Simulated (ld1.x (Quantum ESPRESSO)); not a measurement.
Logarithmic derivatives: Lr, TM

- Element: lawrencium
- Generator: ld1.x (Quantum ESPRESSO) 7.5
- Type: norm-conserving Troullier–Martins (Kleinman–Bylander form)
- Functional: revPBE
- Relativity: scalar-relativistic
- Frozen core: [Rn]
- Valence charge: 17
- Reference configuration: 5f14 6d0 7s2 7p1
- Partial waves: 7s (bound): rc 2.20 bohr; 7p (bound): rc 4.20 bohr; 6d (bound, empty): rc 2.85 bohr; 5f (bound): rc 1.35 bohr
- Local potential: all-electron potential smoothed inside 2.25 bohr (lloc = -2)
- Core correction: a·sin(br)/r model core, default radius (core density twice the valence density)

The phase is arctan(r·u′/u) with u = r·R(r), unwrapped; energies in Ry, scanned from -3 to 5 Ry. A pole is an energy at which the radial function vanishes at the test radius. The pseudo phase is shifted by a multiple of π to meet the all-electron one at the reference energy, and phase errors are pseudo minus all-electron; the curves can meet again beyond the range given. Levels narrower than the energy grid can be missing from the lists of poles. Where the grid stepped over a known ghost or core level, its pole and its step of π were put in at the level’s energy.

Q: For each channel, where are the poles, and over which energies does the pseudopotential scatter like the atom?

A:

| channel | radius (bohr) | reference energy (Ry) | poles, all-electron | poles, pseudo | unbroken range about the reference energy with phases within 0.05 rad | phase error 1 Ry above the reference energy (rad) |
| --- | --- | --- | --- | --- | --- | --- |
| s | 4.52 | -0.48 | -0.23, 2.35 | -0.24, -0.01, 2.62 | below -0.2 | -3.042 |
| p | 4.52 | -0.14 | -2.38, 0.57, 3.53 | 0.43, 0.96, 3.80 | -2.4 to 0.4 | -3.012 |
| d | 4.52 | -0.21 | -0.09, 1.86 | -0.09, 1.86 | below 3.2 | -0.005 |
| f | 4.52 | -1.05 | 1.40, 3.88 | 1.47, 4.25 | below 0.5 | +0.001 |

Note: ghost state, extra bound levels that the all-electron valence spectrum of the same l lacks: s at -0.34 eV. A true bound ghost makes a file unfit for plane-wave use.

Phases in the f channel:

```
E (Ry)  all-electron  pseudo
 -3.00         1.448   1.448
 -2.52         1.438   1.438
 -2.04         1.425   1.425
 -1.56         1.406   1.406
 -1.08         1.373   1.373
 -0.60         1.336   1.337
 -0.12         1.241   1.241
  0.36         0.840   0.854
  0.84        -1.174  -1.139
  1.32        -1.542  -1.524
  1.80        -1.694  -1.662
  2.28        -2.062  -1.869
  2.76        -4.330  -3.776
  3.24        -4.609  -4.534
  3.72        -4.692  -4.650
  4.20        -4.748  -4.707
  4.68        -4.813  -4.753
```

Cost: the calculation behind this took 2.1 s of wall time on one thread (processor not recorded).
